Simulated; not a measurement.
A geometry optimisation was started from the structure below. [Si(Me)2]+ (intended: bonds 6 C–H, 2 C–Si), torsions set: C2-Si1-C6-H7 = 60 deg, C6-Si1-C2-H3 = 180 deg.

```xyz
9

Si    -0.0087     0.0067     1.2671
C      0.5921     1.3528     0.0226
H      0.9772     2.2188     0.5598
H     -0.1801     1.7056    -0.6631
H      1.4160     0.9691    -0.5780
C     -0.6114    -1.3496     0.0389
H      0.2092    -1.6824    -0.5983
H     -1.4094    -0.9938    -0.6141
H     -0.9849    -2.2271     0.5651
```
Charge +1, spin multiplicity 2.

### Question
Does this structure survive relaxation with PBE0/def2-TZVP, unrestricted, and what comes out?

### Answer
After 7 energy evaluations the energy has fallen by 0.52 eV and the intended bonds are there. The end point (Cs, close to C2v): first-order saddle, 43i cm⁻¹. The set torsions now read 58, 178°. The lowest imaginary mode moves mainly H8, H7, H5, H4, H9. The symmetry of the start probably held the run here.
A push along the imaginary mode changes the energy by only -0.001 eV: the bonds are those of the previous point (now against before: another conformation, C–Si–C–H torsions 42/74/166° against 56/58/59/60/178/179°). The end point (C2): minimum. The set torsions now read 42, 166°.

Final geometry:
Bonds (Å): Si1–C2 1.833, Si1–C6 1.833, C2–H3 1.090, C2–H4 1.097, C2–H5 1.101, C6–H7 1.097, C6–H8 1.101, C6–H9 1.090; angles (°): C2–Si1–C6 121.1, Si1–C2–H3 113.1, Si1–C2–H4 109.1, Si1–C2–H5 106.7, H3–C2–H4 110.7, H3–C2–H5 108.9, H4–C2–H5 108.0, Si1–C6–H7 109.1, Si1–C6–H8 106.7, Si1–C6–H9 113.1, H7–C6–H8 108.0, H7–C6–H9 110.7, H8–C6–H9 108.9.

At the end point <S²> = 0.75. Bonds are judged by distance (1.2 times the sum of covalent radii, 1.32 for bridging hydrogen, 1.5 where pieces are held stiffly; atoms across a flat four-ring of two O, N, S or halogen bridges, and doubly bridged s-block atoms, are not joined).
